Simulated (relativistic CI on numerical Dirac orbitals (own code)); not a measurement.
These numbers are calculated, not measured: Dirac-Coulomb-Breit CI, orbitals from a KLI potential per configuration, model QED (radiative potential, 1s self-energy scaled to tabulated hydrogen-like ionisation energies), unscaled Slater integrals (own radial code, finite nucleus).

CI space (outside the closed core [Ar] 3d10): 4s2.4p5, 4s.4p6, 4s2.4p4.4d, 4s2.4p4.4f, 4s.4p5.4d, 4s.4p5.4f, 4p6.4d, 4s2.4p3.4d.4f, 4s.4p4.4d2, 4p6.4f, 4s.4p4.4f2, 4p5.4d.4f, 4s2.4p4.5s, 4s2.4p4.5p, 4p6.5s, 4s2.4p3.4f.5s, 4s.4p4.4d.5s, 4s2.4p4.5d, 4s.4p5.5s, 4s2.4p4.5f, 4s.4p5.5p, 4s2.4p4.5g, 4s.4p5.5d, 4p5.4f.5s, 4s.4p5.5f, 4s2.4p4.6s, 4s.4p5.5g, 4s2.4p3.4d2, 4s2.4p2.4d3, 4s2.4p2.4d2.4f, 4s.4p3.4d3, 4s.4p3.4d2.4f, 4s2.4p2.4d2.5s, 4p5.4d2, 4p4.4d3, 4p4.4d2.4f, 4p4.4d2.5s, 4p5.4d.5s, 4p4.4d.4f.5s, 4p4.4d.5s2, 4s2.4p3.5s2, 4s2.4p2.4d.5s2, 4s2.4p2.4f.5s2, 4s.4p3.4d.5s2, 4s.4p3.4f.5s2. Double excitations out of closed p, d and f shells are left out; levels of such configurations are missing from the list, as are those of other unlisted configurations, and high levels can miss mixing partners. These lack a partner that the ground configuration has and come out too high: 4s2.4p4.5p, 4s2.4p4.5d, 4s.4p5.5s, 4s2.4p4.5f, 4s.4p5.5p.

At this charge energies of transitions that change n are usually good to better than 1 %, and those within a shell (Δn = 0) to a few per cent.

Outline of the computed level scheme of Rn LII. Lowest level of each configuration: 4s2.4p5 2P°_3/2 at 0.000 eV; 4s2.4p4.4d 4D_3/2 at 192.762 eV; 4s.4p6 2S_1/2 at 350.939 eV; 4s2.4p3.4d2 4F°_3/2 at 394.672 eV.

Some strong electric-dipole decays among the lowest 45 levels: 4s2.4p4.4d 2S_1/2 → 4s2.4p5 2P°_3/2 (6.6e+12 s⁻¹); 4s2.4p4.4d 2D_5/2 → 4s2.4p5 2P°_3/2 (4.6e+12 s⁻¹); 4s2.4p4.4d 2P_3/2 → 4s2.4p5 2P°_3/2 (4.3e+12 s⁻¹); 4s.4p6 2S_1/2 → 4s2.4p5 2P°_3/2 (1.8e+12 s⁻¹); 4s2.4p4.4d 2D_5/2 → 4s2.4p5 2P°_3/2 (1.2e+12 s⁻¹); 4s2.4p4.4d 2P_3/2 → 4s2.4p5 2P°_3/2 (8.6e+11 s⁻¹); 4s2.4p3.4d2 2P°_3/2 → 4s2.4p4.4d 4D_3/2 (3.9e+11 s⁻¹); 4s2.4p3.4d2 2G°_7/2 → 4s2.4p4.4d 4D_5/2 (3.8e+11 s⁻¹).

LS names give the leading component of a level, which can be under half, so a name can repeat, a term be missing and a line seem to break the LS rules.

Cost: the run behind this took 22 s (wall time) on one thread of Intel Xeon Platinum 8375C (Ice Lake). The host was shared with other jobs, which can slow a run.
